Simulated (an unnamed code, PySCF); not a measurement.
C₃H₁₀N (SMILES CC[NH2+]C), charge +1, singlet, at a GFN2-xTB geometry, with bond 8-2 at 1.4 times its length. Base run: PySCF with CASSCF(4,3)/STO-3G.

Input for PySCF:
```python
from pyscf import gto, scf, mcscf
import numpy

mol = gto.Mole()
mol.atom = '''
    C     1.208196   -0.429660    1.064165
    C     0.490433    0.732663    0.405438
    N    -0.226410    0.303643   -0.835629
    C    -1.422094   -0.529340   -0.590350
    H     1.898325   -0.909142    0.373693
    H     1.789069   -0.055633    1.902260
    H     0.517691   -1.171580    1.453494
    H     1.501190    1.810141    0.014497
    H    -0.240731    1.171906    1.085840
    H     0.435100   -0.225320   -1.419261
    H    -0.510378    1.137456   -1.363260
    H    -2.126365    0.011710    0.038559
    H    -1.908868   -0.775650   -1.531710
    H    -1.140581   -1.453516   -0.091927
'''
mol.basis = 'sto-3g'
mol.charge = 1
mol.spin = 0
mol.verbose = 3
mol.build()

mf = scf.RHF(mol)
mf.kernel()
mc = mcscf.CASSCF(mf, 3, 4)
mc.fix_spin_(ss=0.0)
mc.kernel()
occ = numpy.linalg.eigvalsh(mc.fcisolver.make_rdm1(mc.ci, mc.ncas, mc.nelecas))[::-1]
ss = mc.fcisolver.spin_square(mc.ci, mc.ncas, mc.nelecas)[0]
print('natural occupations', occ.round(4), ' <S^2>', round(ss, 4))
```

Programs used: unnamed code, PySCF; a row that names a program was run with it.

Each row names what was changed in the base input (with any setting that the change needs).

```tsv
change	ΔE vs base (mEh)	natural occupations	<S^2> of the state
base	0.000	2.00 1.92 0.08	0.00
active space = 10 electrons, 8 orbitals	-39.004	2.00 2.00 1.98 1.98 1.92 0.08 0.02 0.02	0.00
correction = SC-NEVPT2	-204.1	2.00 1.92 0.08	0.00
conv_tol = 1e-5	0.077	2.00 1.92 0.08	0.00
orbitals = fixed (CASCI); correction = SC-NEVPT2	[?]	2.00 1.96 0.04	0.00
active space = 4 electrons, 4 orbitals	-16.271	1.98 1.92 0.08 0.02	0.00
active space = 10 electrons, 9 orbitals	-62.197	2.00 1.98 1.98 1.98 1.92 0.08 0.02 0.02 0.02	0.00
orbitals = fixed (CASCI)	20.479	2.00 1.96 0.04	0.00
state_average = 2 states	[?]	-	-
code = unnamed	0.023	-	-
active space = 6 electrons, 5 orbitals	[?]	[?]	0.00
```

### Question
Complete the blanks.

### Answer

- orbitals = fixed (CASCI); correction = SC-NEVPT2, ΔE vs base (mEh): -202.7
- state_average = 2 states, ΔE vs base (mEh): 4.921
- active space = 6 electrons, 5 orbitals, ΔE vs base (mEh): -17.627
- active space = 6 electrons, 5 orbitals, natural occupations: 2.00 1.98 1.92 0.08 0.02

Active orbitals are taken around the Fermi level unless the row says otherwise; CASSCF can end in different local minima, and two programs can end on different orbitals. State-averaged rows give the lowest state.
